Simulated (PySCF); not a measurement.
# A survey of $^{15}$N NMR shifts

[PySCF: PBE0/pcSseg-1 with gauge-including orbitals; GFN2-xTB structure; rapidly exchanging positions averaged; one conformer; in vacuum; no relativistic terms]

Shieldings were converted by a linear fit to measured shifts: $^{15}$N (scatter 6.3 ppm rms vs CH3NO2, solution or neat liquid). A few per cent of atoms miss by over 2 rms, more outside the fitted compound classes.

**Question.** Give the $^{15}$N shifts of `C[P@@]1(=N)C[C@H]1[SiH3]`, `COC(=O)c1nnco1`.

**Answer.** 
| compound | environment | δ (ppm) |
| --- | --- | --- |
| C[P@@]1(=N)C[C@H]1[SiH3] | nitrogen bonded to P, H | -363.9 |
| [CH3:1][O:2][C:3](=[O:4])[c:5]1[n:6][n:7][cH:8][o:9]1 | N6: pyridine-type nitrogen of an azole | -44.8 |
| [CH3:1][O:2][C:3](=[O:4])[c:5]1[n:6][n:7][cH:8][o:9]1 | N7: pyridine-type nitrogen of an azole | -61.8 |

**Question.** Match the shifts -61.3, -331.4, -355.7, -397.6 ppm to `CS[Si@@H]1NCC[SiH2]1`, `C=CN(C)[SiH2]P`, `N[SiH2][SiH2]O[C@@H]1CCC(=O)C1`, `c1ccncc1`.

**Answer.** -61.3: c1ccncc1 (pyridine-type ring nitrogen); -331.4: C=CN(C)[SiH2]P (enamine nitrogen); -355.7: CS[Si@@H]1NCC[SiH2]1 (nitrogen bonded to C, Si, H, in a 5-membered ring); -397.6: N[SiH2][SiH2]O[C@@H]1CCC(=O)C1 (nitrogen bonded to Si, 2 H).

Cost: 6 timed runs behind this (PBE0/pcSseg-1 NMR shielding; inputs of 11 to 23 atoms) took 8.6 to 85 s of wall time each (median 27 s), on one thread of various Arm Neoverse and Intel Xeon processors (where recorded). Some hosts were shared, so the times are rough.
